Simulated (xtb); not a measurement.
xtb input:

```bash
xtb mol.xyz --gfn 2 --ohess tight --chrg 0 --uhf 2
```
mol.xyz:
```
3

Ti    -0.03026140    -0.02235577    -1.73893034
C      0.02404199     0.00208309     0.19803700
C      0.01137538    -0.01214582     1.48535076
```

**Question.** What final total energy does it print?

**Answer.** -5.54420 Eh (GFN2-xTB).
